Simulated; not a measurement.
Ideal-gas functions of H$_{6}$NSbSi (`[NH2][SbH][SiH3]`) at 600 K and 1 bar, from a frequency run at PBE0-D4/def2-TZVP.

Molar mass 169.9 g/mol, point group C1 (symmetry number 1), electronic degeneracy 1, moments of inertia 68.492, 194.442, 249.229 u Å². Harmonic wavenumbers (cm⁻¹, unscaled): 98, 118, 189, 301, 390, 473, 534, 607, 648, 691, 858, 914, 932, 943, 1570, 1948, 2199, 2215, 2220, 3534, 3634.

Use S(trans) = R[1.5 ln M + 2.5 ln T − 1.1517]; rotational temperatures θ = 24.2544 K / I; S(rot) = R[ln(√π/σ · √(T³/θAθBθC)) + 1.5]; for each mode x = 1.438777 ν̃/T, S = R[x/(eˣ − 1) − ln(1 − e⁻ˣ)] and H = RT x/(eˣ − 1); 1 cm⁻¹ = 0.0119627 kJ/mol; R = 8.31446 J/(mol·K).

Problem. By hand: the entropy, in J/(mol·K).

Solution. Translation 187.4. Rotation: θ = 0.3541, 0.1247, 0.0973 K, giving 119.7. Vibration, mode by mode: 20.37, 18.84, 14.97, 11.20, 9.17, 7.70, 6.80, 5.89, 5.44, 5.01, 3.64, 3.28, 3.17, 3.10, 0.94, 0.45, 0.27, 0.26, 0.26, 0.02, 0.01, in all 120.8. Electronic 0.0. Sum 427.9 J/(mol·K).

Problem. By hand: H − E and G − E in kJ/mol, counted from the electronic energy.

Solution. Zero-point energy ½ × 25016 × 0.0119627 = 149.6; thermal vibration 37.1; translation, rotation and pV give 4 RT = 20.0. H − E = 206.7 kJ/mol, and G − E = 206.7 − 600 × 427.9/1000 = -50.0 kJ/mol.

Vibration gives 28 % of the entropy, 39.2 J/(mol·K) of it from the modes under 150 cm⁻¹: soft modes count most, and the harmonic formula is weakest for them. The sum counts one conformer and one mirror image; others add a mixing term.

Wall-clock times of runs on this molecule (9 atoms): PBE0-D4/def2-TZVP relaxation, 63 s; PBE0-D4/def2-TZVP vibrational analysis, 4.4 min. They ran on 2 threads of Intel Xeon Platinum 8259CL. The hosts were shared, and the program was a development build.
